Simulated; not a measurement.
Results of a calculation; reference values are marked as such.
The radon ion Rn3+, configuration [Hg] 6p3.

Level of theory: scalar-relativistic Kohn-Sham, PBE, spin-polarised, spherical densities, point nucleus; open shells are filled with parallel spins first (spin-orbit coupling, left out, can overturn this in heavy ions) (a radial shooting solver on a logarithmic mesh with Libxc functionals).

Energy parts (hartree):
| part | energy |
|---|---|
| total | -23554.3961 |
| kinetic | 27034.4133 |
| electron-nucleus | -59025.4430 |
| Hartree | 8855.2551 |
| exchange-correlation | -418.6216 |

Orbitals (lengths in bohr, moments of r in powers of bohr):
orbital	occ.	eigenvalue (hartree)	<1/r>	<r^4>	<r>
1s up	1	-3626.593	109.5	2.776e-07	0.01503
1s down	1	-3626.590	109.5	2.776e-07	0.01503
2s up	1	-661.3256	25.75	0.00003926	0.06322
2s down	1	-661.3243	25.75	0.00003926	0.06322
2p up	3	-560.6830	22.18	0.00003376	0.05800
2p down	3	-560.6808	22.18	0.00003376	0.05800
3s up	1	-163.0638	9.526	0.001397	0.1631
3s down	1	-163.0620	9.526	0.001397	0.1631
3p up	3	-134.6192	8.506	0.001599	0.1660
3p down	3	-134.6171	8.506	0.001599	0.1660
3d up	5	-107.4376	7.949	0.001228	0.1506
3d down	5	-107.4357	7.949	0.001228	0.1506
4s up	1	-39.75618	4.126	0.02950	0.3565
4s down	1	-39.75314	4.126	0.02950	0.3565
4p up	3	-30.44729	3.679	0.04011	0.3816
4p down	3	-30.44405	3.680	0.04010	0.3816
4d up	5	-20.24175	3.318	0.05225	0.3987
4d down	5	-20.23813	3.318	0.05223	0.3987
4f up	7	-9.11902	2.951	0.07186	0.4071
4f down	7	-9.11501	2.952	0.07179	0.4070
5s up	1	-8.56305	1.792	0.6187	0.7684
5s down	1	-8.55429	1.792	0.6177	0.7684
5p up	3	-5.84652	1.544	1.054	0.8703
5p down	3	-5.83763	1.545	1.046	0.8694
5d up	5	-2.84756	1.224	2.730	1.073
5d down	5	-2.82881	1.231	2.615	1.065
6s up	1	-1.90673	0.7261	17.77	1.780
6s down	1	-1.82285	0.7361	17.44	1.766
6p up	3	-1.30956	0.5903	38.68	2.153
6p down	0	-1.21475	0.5900	40.13	2.163

The highest occupied level is 6p up at -35.635 eV. Summed over all electrons, <r^2> = 48.42 bohr^2, which gives a Langevin (diamagnetic) susceptibility term of -38.3 x 10^-6 cm^3/mol. Spin moment in Bohr magnetons: 3.

The calculation behind this took 0.45 s of wall time on one thread (processor not recorded).
